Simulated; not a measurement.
Program: an electronic-structure code.

Input file:

```yaml
crystal:
  periodic: [false, false, false]
  atoms:
    - { symbol: S, position_ang: [-0.284262, 0.990822, -1.780665] }
    - { symbol: O, position_ang: [0.492756, 0.531283, -0.246914] }
    - { symbol: Si, position_ang: [-0.169696, -0.83118, 0.834531] }
    - { symbol: Cl, position_ang: [0.004545, -2.541178, -0.229949] }
    - { symbol: H, position_ang: [-0.749824, 2.17666, -1.275174] }
    - { symbol: H, position_ang: [1.461292, 0.726739, -0.255631] }
    - { symbol: H, position_ang: [-1.56428, -0.35296, 1.006241] }
    - { symbol: H, position_ang: [0.809479, -0.700195, 1.94757] }
total_charge: 1
basis:
  gaussian: { orbitals: def2-SVP }
hamiltonian:
  xc: pbe
neb:
  order_check: false
  images: 7
  f_tol: 0.03
  max_iterations: 8
  final_atoms:
    - { symbol: S, position_ang: [0.01208975, 0.88512721, -1.35202032] }
    - { symbol: O, position_ang: [0.11255001, 0.67386503, 0.23893598] }
    - { symbol: Si, position_ang: [-0.31926371, -0.86558372, 1.04327813] }
    - { symbol: Cl, position_ang: [0.24104905, -2.28657704, -0.32725148] }
    - { symbol: H, position_ang: [-0.1451039, 2.25849222, -1.36824176] }
    - { symbol: H, position_ang: [1.34740166, 0.98426296, -1.71808082] }
    - { symbol: H, position_ang: [-1.79523362, -0.84780566, 1.23484668] }
    - { symbol: H, position_ang: [0.54652077, -0.80178999, 2.24854259] }
  initial_path: idpp
  optimiser: cg
```

Run as:

```bash
$ dft run input.yaml --threads 2 --pin off --max-ram 3072MiB --backend cpu --events-out ev --progress --plain --runs-dir out
```

**Question.** Does this input run?

**Answer.** The input was rejected before any iteration.

```
Error: YAML parse error: error: line 32 column 14: unknown variant `cg`, expected one of quadratic_models, fire, lbfgs
  --> <input>:32:14
   |
30 |     - { symbol: H, position_ang: [0.54652077, -0.80178999, 2.24854259] }
31 |   initial_path: idpp
32 |   optimiser: cg
   |              ^ unknown variant `cg`, expected one of quadratic_models, fire, lbfgs
```

The PBE/def2-SVP path search behind this (8 atoms in its input) lasted 0.02 s of wall time on 2 threads of Arm Neoverse V1. The host was shared, and the program was a development build.
